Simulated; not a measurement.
Consider the redistribution: `C[SiH](C)[SiH2]Cl` + `C=C[SiH2]I` → `C[SiH](C)I` + `C=C[SiH2][SiH2]Cl`.

Gas-phase electronic energies from the program, PBE0-D4/def2-TZVP geometries. CCSD(T)/CBS adds triple-zeta CCSD(T) − MP2 to the extrapolated MP2 energy (def2 sets, frozen cores). Functionals use def2-TZVPP. B3LYP here is the variant with VWN-RPA as its local correlation; programs differ in this. Elements past krypton have def2 core potentials. For I outer-core shells are correlated without core-valence functions, which leaves a few kJ/mol of doubt a bond. Each species was taken in one conformer, which may not be the lowest.

```csv
level,ΔE (kcal/mol)
B3LYP-D4,-1.7
CCSD/def2-TZVPP,-2.0
```

(1) What does CCSD(T)/CBS give? (An estimate is asked.)

Largest T1 diagnostic among the species: 0.011.

## Answers

(1) Computed: -2.1 kcal/mol. The listed levels differ from it by 0.4, 0.1 kcal/mol.

CCSD(T)/CBS has its own doubt, a few kJ/mol and more with outer-core shells, so smaller differences from it don't rank the levels.

Wall-clock times of runs on species here: PBE0-D4/def2-TZVP vibrational analysis (3 runs), 1.8 to 3.5 min each. They ran on 4 threads of Arm Neoverse V1 or Arm Neoverse V2 (where recorded). Some shared hosts; development build.
